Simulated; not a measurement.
Reactions of `[SiH3][Sn]([SiH3])([Cl])[Cl]`.

Computed with an electronic-structure code on PBE0-D4/def2-TZVP structures; ΔE is electronic, products minus reactants. CBS: MP2 limit from def2 TZ/QZ plus the TZ coupled-cluster correction, frozen cores. This one scheme is used for every species. DFT in def2-TZVPP. B3LYP here is the variant with VWN-RPA as its local correlation; programs differ in this. def2 core potentials past Kr. For In, Se, Sn outer-core shells are correlated without core-valence functions, which leaves a few kJ/mol of doubt a bond. Scalar relativity is left out up to krypton. One conformer a species, not always the lowest.

| reaction | ωB97M-V (kJ/mol) | ωB97X-V (kJ/mol) | B3LYP-D4 (kJ/mol) | r2SCAN-D4 (kJ/mol) | CCSD(T)/CBS(def2) (kJ/mol) |
| --- | --- | --- | --- | --- | --- |
| `[SiH3][Sn]([SiH3])([Cl])[Cl]` + `[NH2][Zn][OH]` → `[NH2][Zn][O][SiH3]` + `[SiH3][SnH]([Cl])[Cl]` | -73 | -74 | -67 | -66 | -70 |
| `[SiH3][Sn]([SiH3])([Cl])[Cl]` + H–F → `[F][Sn]([SiH3])([Cl])[Cl]` + SiH₄ | -29 | -33 | -27 | -29 | -21 |
| `[SiH3][Sn]([SiH3])([Cl])[Cl]` + `CB(C)O` → `CB(C)O[SiH3]` + `[SiH3][SnH]([Cl])[Cl]` | -45 | -45 | -41 | -39 | -43 |
| `[SiH3][Sn]([SiH3])([Cl])[Cl]` + `[NH2][AlH][SeH]` → `[SiH3][NH][AlH][SeH]` + `[SiH3][SnH]([Cl])[Cl]` | -19 | -18 | -13 | -12 | -16 |
| `[SiH3][Sn]([SiH3])([Cl])[Cl]` + `CC[SiH](N)F` → `CC[SiH](N)[SiH3]` + `[F][Sn]([SiH3])([Cl])[Cl]` | 147 | 138 | 142 | 139 | 144 |
| `[SiH3][Sn]([SiH3])([Cl])[Cl]` + `N=C1C[SiH2]1` → `[SiH3]/N=C1\C[SiH2]1` + `[SiH3][SnH]([Cl])[Cl]` | 1 | 2 | 4 | 4 | 5 |
| `[SiH3][Sn]([SiH3])([Cl])[Cl]` → `[Cl][Sn][Cl]` + disilane | 29 | 34 | 10 | 27 | 33 |
| `[SiH3][Sn]([SiH3])([Cl])[Cl]` + `C[CH2][InH][OH]` → `C[CH2][InH][O][SiH3]` + `[SiH3][SnH]([Cl])[Cl]` | -77 | -77 | -72 | -71 | -75 |
| `[SiH3][Sn]([SiH3])([Cl])[Cl]` + `NC(O)O` → `NC(O)O[SiH3]` + `[SiH3][SnH]([Cl])[Cl]` | -48 | -48 | -43 | -42 | -43 |
| `[SiH3][Sn]([SiH3])([Cl])[Cl]` + `O[SiH2][SeH]` → `O[SiH2][Se][SiH3]` + `[SiH3][SnH]([Cl])[Cl]` | -30 | -29 | -22 | -27 | -29 |

Largest T1 diagnostic: 0.017, for `[NH2][Zn][OH]`.

Wall-clock times of runs on species here (2 to 16 atoms): PBE0-D4/def2-TZVPP single point (23 runs), 0.15 to 9 s each on 2 to 4 threads, plus one NVIDIA H100 GPU for 2 of the runs; PBE0-D4/def2-TZVP vibrational analysis (19 runs), 1.2 s to 5.7 min each on 2 to 4 threads, plus one NVIDIA H100 GPU for 2 of the runs. They ran on various AMD EPYC, Arm Neoverse and Intel Xeon processors (where recorded). Some hosts and some GPUs were shared, and the program was a development build.
